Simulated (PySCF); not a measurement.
## The 35-electron isoelectronic series, spin-free X2C

All values are computed (PySCF 2.14, energy differences of UHF-based or UKS calculations, no spin-orbit coupling). Each ion has its own even-tempered basis scaled to its charge (17s14p7d4f4g for the first); frozen: [Ne]. Ionisation energies in eV, correlation energies of the ion in mhartree.

```csv
ion,configuration,UHF,LDA,PBE,PBE0,r2SCAN,MP2 (outer shells),E_corr MP2,"NIST (with spin-orbit, Breit and QED)"
Md⁶⁶⁺,[Ar] 3d10 4s2 4p5 (2P),4941.4,4944.6,4943.8,4943.7,4943.9,4943.2,-1285.9,4800 ± 40 (t)
No⁶⁷⁺,[Ar] 3d10 4s2 4p5 (2P),5084.4,5087.6,5086.8,5086.7,5086.8,5086.2,-1292.2,4930 ± 40 (t)
Lr⁶⁸⁺,[Ar] 3d10 4s2 4p5 (2P),5228.9,5232.0,5231.3,5231.1,5231.3,5230.6,-1294.8,5070 ± 50 (t)
Rf⁶⁹⁺,[Ar] 3d10 4s2 4p5 (2P),5376.4,5379.6,5378.8,5378.7,5378.9,5378.2,-1296.7,5210 ± 50 (t)
Db⁷⁰⁺,[Ar] 3d10 4s2 4p5 (2P),5525.0,5528.2,5527.4,5527.3,5527.4,5526.8,-1296.9,5350 ± 60 (t)
Sg⁷¹⁺,[Ar] 3d10 4s2 4p5 (2P),5677.8,5680.9,5680.2,5680.1,5680.2,5679.5,-1297.9,5490 ± 60 (t)
Bh⁷²⁺,[Ar] 3d10 4s2 4p5 (2P),5831.0,5834.2,5833.5,5833.3,5833.5,5832.8,-1304.3,5640 ± 70 (t)
Hs⁷³⁺,[Ar] 3d10 4s2 4p5 (2P),5988.5,5991.7,5990.9,5990.8,5991.0,5990.3,-1304.3,5780 ± 90 (t)
Mt⁷⁴⁺,[Ar] 3d10 4s2 4p5 (2P),6146.6,6149.7,6149.0,6148.9,6149.0,6148.4,-1307.7,5930 ± 90 (t)
Ds⁷⁵⁺,[Ar] 3d10 4s2 4p5 (2P),6308.5,6311.7,6310.9,6310.8,6310.9,6310.3,-1310.6,6080 ± 100 (t)
```

Each ion has its own basis, which adds noise of up to about 0.1 % along the series.

NIST values marked (s) are semi-empirical, (t) theoretical. Open shells are high-spin determinants of the terms that Hund's rules give.

Spin-orbit coupling of the open shells is absent from the calculated values and included in NIST's; it grows fast with Z.
